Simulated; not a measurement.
Fractional charge and spin in the 6d shell of roentgenium: the spin-up occupation runs from 4 to 5 and the spin-down occupation from 4 to 5; the fullest corner is Rg, [Rn] 5f14 7s(up 0.5, down 0.5) 6d(up 5, down 5). Method: scalar-relativistic Kohn-Sham, PBE, spin-polarised, spherical densities, finite nucleus; Fermi nuclear charge, rms radius of each element as measured or else 0.836 A^(1/3) + 0.57 fm; computed with a radial shooting solver on a logarithmic mesh with Libxc functionals. Energy (eV) above the fullest corner. The planes named below are the two flat planes that join the four corners, with an edge along up + down = one added electron.

down \ up       4    4.25     4.5    4.75       5
4          32.727  26.282  20.524  15.437  11.007
4.25       26.282  20.561  15.509  11.113   7.353
4.5        20.524  15.509  11.148   7.422   4.314
4.75       15.437  11.113   7.422   4.348   1.871
5          11.007   7.353   4.314   1.871   0.000

Corners above the fullest one (they belong to Rg+ and the next ion): (up 5, down 4) 11.007 eV, (up 4, down 5) 11.007 eV, (up 4, down 4) 32.727 eV. With half an added electron in each spin the energy lies 0.141 eV from the planes, and with half an added electron in spin up alone -1.343 eV. The planes are only a guide here: the flat-plane condition holds for ground states with one frontier orbital, while this shell is degenerate and averaged over m.

Cost: 15 timed runs behind this took 0.46 to 0.5 s of wall time each (median 0.47 s), on one thread (processor not recorded).
